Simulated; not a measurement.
Computed with an electronic-structure code on PBE0-D4/def2-TZVP structures; ΔE is electronic, products minus reactants. CCSD(T)/CBS is the MP2 limit (def2-TZVPP, def2-QZVPP) plus CCSD(T) − MP2 in def2-TZVPP, frozen cores. Functionals use def2-TZVPP. HSE06 is defined as in plane-wave codes. For Br, Ge outer-core shells are correlated without core-valence functions, which leaves a few kJ/mol of doubt a bond. Scalar relativity is left out up to krypton.

Reaction (redistribution): `B[Si](Cl)(Cl)Cl` + `Cl[CH]([GeH3])Br` → `B[CH]([GeH3])Br` + `Cl[Si](Cl)(Cl)Cl`

(1) Is it downhill or uphill in electronic energy at CCSD(T)/CBS, and by how much? (Estimate.)

(2) What do these levels give: LDA (SPW92), B97M-V, PBE0-D4, HSE06-D4, ωB97M-V, BLYP, BHLYP, HF/def2-SVP, MP2/def2-SVP, CCSD(T)/def2-SVP, HF/def2-TZVPP, MP2/def2-TZVPP? (Estimate.)

Largest T1 diagnostic among the species: 0.010.

Answers

(1) The program gave: Downhill: ΔE = -49.1 kcal/mol.

(2) Computed: LDA (SPW92) -49.3, B97M-V -50.5, PBE0-D4 -48.7, HSE06-D4 -48.7, ωB97M-V -50.5, BLYP -45.3, BHLYP -49.1, HF/def2-SVP -48.7, MP2/def2-SVP -50.9, CCSD(T)/def2-SVP -48.2, HF/def2-TZVPP -48.5, MP2/def2-TZVPP -51.4 kcal/mol.

Leaving LDA and LC-ωPBE aside and taking each functional with its dispersion term where it has one, the values, not all of them listed here, spread over 4.5 kcal/mol, from r2SCAN0-D4 to BLYP-D4. LDA lies −2.8 kcal/mol from PBE without D4. From PBE to PBE0 (25 % exact exchange), in def2-TZVPP and without D4, ΔE moves by −1.9 kcal/mol. At CCSD(T), def2-SVP lies +0.8 kcal/mol from the extrapolated value and def2-TZVPP +0.4 kcal/mol.

Wall times of runs on species here (5 to 10 atoms): BLYP-D4/def2-TZVPP single point (4 runs), 1.4 to 2.6 s each on 2 to 4 threads; HSE06-D4/def2-TZVPP single point, 4.7 s on 2 threads; wB97M-V/def2-TZVPP single point (4 runs), 6.5 to 15 s each on 2 to 4 threads; PBE0-D4/def2-TZVP vibrational analysis (4 runs), 64 s to 3.2 min each on 2 to 4 threads. They ran on Arm Neoverse V1 or Intel Xeon Platinum 8581C (where recorded). Some hosts were shared, and the program was a development build.
